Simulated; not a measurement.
Basis sets compared for Nd(CH2SiH3)3 (C₃H₁₅NdSi₃). The state is a quartet with charge 0. Geometry r2SCAN-D4/def2-SVP. The program on 4 threads of Arm Neoverse V1 on a shared host; times are rough, and most runs start from earlier orbitals.

Cartesian coordinates in Å:
```
Nd -0.263 -0.112 0.238
C 1.255 1.595 1.164
Si 0.490 1.525 2.828
H 2.317 1.290 1.153
H 1.148 2.573 0.659
H -0.653 0.473 2.661
H 1.302 0.925 3.930
H -0.256 2.721 3.327
C 0.922 -2.188 -0.208
Si 2.206 -2.131 -1.547
H 1.397 -2.470 0.756
H 0.164 -2.964 -0.443
H 1.566 -1.801 -2.865
H 3.197 -1.036 -1.265
H 3.014 -3.379 -1.768
C -1.473 0.832 -1.690
Si -3.117 0.586 -0.919
H -1.171 1.896 -1.748
H -1.362 0.365 -2.683
H -3.924 -0.543 -1.473
H -2.759 0.087 0.516
H -4.001 1.755 -0.624
```

In the def2 sets Nd takes a core potential; there is no spin–orbit coupling. With an open 4f shell the SCF may have ended on a state above the lowest. No other spin state of charge 0 was run.

```csv
level,functions,energy (Eh),HOMO (eV),LUMO (eV),wall time
PBE-D4/def2-SVP,249,-1552.1425,-5.22,-4.18,62 s
PBE0-D4/def2-SVP,249,-1552.2277,-6.43,-2.08,2.7 min
```

(1) Estimate the rows for PBE-D4/def2-TZVP (with forces), PBE0-D4/def2-TZVP (with forces).

## Answers

(1) 
```json
{"level": "PBE-D4/def2-TZVP (with forces)", "functions": "387", "energy (Eh)": "-1552.6120", "HOMO (eV)": "-5.32", "LUMO (eV)": "-4.20", "wall time": "3.2 min"}
{"level": "PBE0-D4/def2-TZVP (with forces)", "functions": "387", "energy (Eh)": "-1552.6895", "HOMO (eV)": "-6.51", "LUMO (eV)": "-1.86", "wall time": "5.1 min"}
```
